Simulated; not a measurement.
Er, configuration [Xe] 4f12 6s2. All-electron calculation, scalar-relativistic Kohn-Sham, PBEsol, spin-polarised, spherical densities, finite nucleus; open shells are filled with parallel spins first (spin-orbit coupling, left out, can overturn this in heavy ions); Fermi nuclear charge, rms radius 5.2516 fm. Program: a radial shooting solver on a logarithmic mesh with Libxc functionals.

Unscreened Slater integrals over Kohn-Sham orbitals (cm^-1). They are taken over the spin-up orbitals.

| integral | value |
|---|---|
| F0(6s,6s) | 49732 |
| F0(6s,4f) | 65205 |
| G3(6s,4f) | 2068.9 |
| F0(6s,5p) | 62828 |
| G1(6s,5p) | 4263.1 |
| F0(4f,4f) | 254310 |
| F2(4f,4f) | 117260 |
| F4(4f,4f) | 72924 |
| F6(4f,4f) | 52289 |
| F0(4f,5p) | 159040 |
| F2(4f,5p) | 53752 |
| G2(4f,5p) | 29238 |
| G4(4f,5p) | 22078 |
| F0(5p,5p) | 132700 |
| F2(5p,5p) | 70938 |

Derived for the open shells (J is the average intra-shell exchange parameter used in DFT+U). 4f: F4/F2 = 0.622, F6/F2 = 0.446, J = (286 F2 + 195 F4 + 250 F6)/6435 = 9453 cm^-1.

Timing: the run behind this needed 0.76 s (wall time) on one thread of Intel Xeon Platinum 8259CL. The host was shared with other jobs, which can slow a run.
